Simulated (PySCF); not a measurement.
# MP2, SCS-MP2 and SOS-MP2 from spin components

System: H7BSi2 (SMILES [SiH3]B[SiH3]), singlet, at a GFN2-xTB geometry. Level: MP2/cc-pVDZ (PySCF). Sums are taken with unrounded values, so a last digit can differ.

Input for PySCF:
```python
from pyscf import gto, scf, mp

mol = gto.Mole()
mol.atom = '''
    B    -0.53881916   -0.42376243   -0.39922151
    H    -1.29915208   -1.06948163   -1.02229106
    Si   -0.50989329    1.51893592   -0.68193225
    H     0.69813883    1.93285631   -1.41822402
    H    -0.49957545    2.29606250    0.56892354
    H    -1.63120384    2.07956562   -1.45491237
    Si    0.67340646   -1.38055700    0.81395148
    H     1.37715852   -0.55187919    1.80548217
    H     1.73826212   -2.06879737    0.06145749
    H     0.02128332   -2.43681887    1.60740271
'''
mol.basis = 'cc-pvdz'
mol.verbose = 4
mol.max_memory = 1800
mol.build()

mf = scf.RHF(mol)
mf.kernel()

pt = mp.MP2(mf, frozen=11)
pt.kernel()
print('E(MP2) = %.10f' % pt.e_tot)
```

It gave an SCF energy of -606.564353 Eh, a same-spin correlation energy of -0.042670 Eh and an opposite-spin one of -0.246953 Eh.

Question: Work out the MP2, SCS-MP2 (6/5 and 1/3) and SOS-MP2 (1.3 and 0) correlation and total energies.

Answer: MP2: -0.246953 + (-0.042670) = -0.289623 Eh, total -606.853976 Eh, as the program printed. SCS-MP2: 1.2 × (-0.246953) + (-0.042670)/3 = -0.310567 Eh, total -606.874920 Eh. SOS-MP2: 1.3 × (-0.246953) = -0.321039 Eh, total -606.885392 Eh. Opposite spins carry 85 % of the MP2 correlation; same-spin pairs are already kept apart by exchange.
